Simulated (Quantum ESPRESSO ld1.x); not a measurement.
Q: U XLI, configuration [Kr] 4d10 4f6. Method: scalar-relativistic Kohn-Sham, LDA (Slater exchange, Perdew-Zunger correlation), spin-polarised, spherical densities, point nucleus; open shells are filled with parallel spins first; computed with ld1.x of Quantum ESPRESSO 7.5. Some entries of the table are withheld. Estimate them.

orbital,occ.,eigenvalue (Ry),<r^2> (bohr^2),<r> (bohr)
1s down,1,-8644.53,0.0002615,0.01364
1s up,1,-8644.53,0.0002615,0.01364
2s up,1,-1710.89,0.003908,0.05729
2s down,1,-1710.85,0.003907,0.05729
2p up,3,-1440.71,0.003497,0.05340
2p down,3,-1440.67,0.003496,0.05340
3s up,1,-517.509,0.02487,0.1474
3s down,1,-516.823,0.02484,0.1473
3p up,3,-442.374,0.02661,0.1514
3p down,3,-441.654,0.02656,0.1513
3d up,5,-377.808,0.02208,0.1376
3d down,5,-377.237,0.02203,0.1374
4s up,1,-208.851,0.1071,0.3084
4s down,1,-207.913,0.1073,0.3087
4p up,3,-182.916,0.1214,(1)
4p down,3,-182.043,0.1217,(2)
4d up,5,(3),0.1255,0.3311
4d down,5,(4),0.1260,0.3318
4f up,6,-132.948,(5),0.3108
4f down,0,-131.942,(6),0.3117

A: 
(1) 4p up <r> (bohr): 0.3274
(2) 4p down <r> (bohr): 0.3279
(3) 4d up eigenvalue (Ry): -157.800
(4) 4d down eigenvalue (Ry): -156.936
(5) 4f up <r^2> (bohr^2): 0.1101
(6) 4f down <r^2> (bohr^2): 0.1109

The run behind this needed 0.86 s (wall time) on one thread (processor not recorded).
